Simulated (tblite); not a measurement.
C2H2N3, charge -1, singlet, geometry from GFN2-xTB (a state made from the parent by changing its charge); GFN1-xTB in tblite.

Input for tblite:
```
$ tblite run mol.xyz --method gfn1 --charge -1 --spin 0 --efield 0,0,0.1 --json tblite.json --no-restart

# file mol.xyz
7

C      1.03122527     0.26943619    -0.15666116
N      0.07689921     1.17287628     0.12394473
C     -0.98983936     0.36178684     0.22336621
N     -0.72726811    -0.91718413     0.02493251
N      0.60301301    -0.97797007    -0.22520459
H      2.06709405     0.54175000    -0.31383194
H     -1.98391828     0.72685719     0.44789311
```

Question: What does tblite print? Leave out banner, timings and long lists.

Answer: 
```
xTB calculator
 | screened Coulomb repulsion
 | Coulomb electrostatics
 |  * isotropic Klopman-Ohno-Mataga-Nishimoto electrostatics
 |  * onsite third-order electrostatics
 | DFT-D3(BJ) dispersion correction
 | Interactions (1)
 | [1] electric field

halogen bonding energy    0.0000000000000E+00 Eh
repulsion energy          1.4714431231179E-01 Eh
dispersion energy        -1.9352137764096E-03 Eh
interaction energy        0.0000000000000E+00 Eh
number of electrons       2.6000000000000E+01 e
integral cutoff           1.9731147476801E+01 bohr

------------------------------------------------------------
  cycle        total energy    energy error   density error
------------------------------------------------------------
      1     -14.80683415334  -1.4952043E+01   4.8861436E-01
      2     -15.04922449784  -2.4239034E-01   2.7435451E-01
      3     -15.05799912053  -8.7746227E-03   1.4429112E-01
      4     -15.05970451823  -1.7053977E-03   2.5014187E-02
      5     -15.06126316053  -1.5586423E-03   1.8752635E-03
      6     -15.06126732762  -4.1670922E-06   3.7583974E-04
      7     -15.06126762272  -2.9510027E-07   4.1349992E-05
      8     -15.06126762349  -7.7337603E-10   2.6379142E-05
      9     -15.06126762485  -1.3596448E-09   5.4078219E-07
------------------------------------------------------------

electronic energy        -1.5206476723389E+01 Eh
total energy             -1.5061267624854E+01 Eh

Post processing:
 | Mayer-Wiberg bond orders

[Info] JSON dump of results written to 'tblite.json'
```
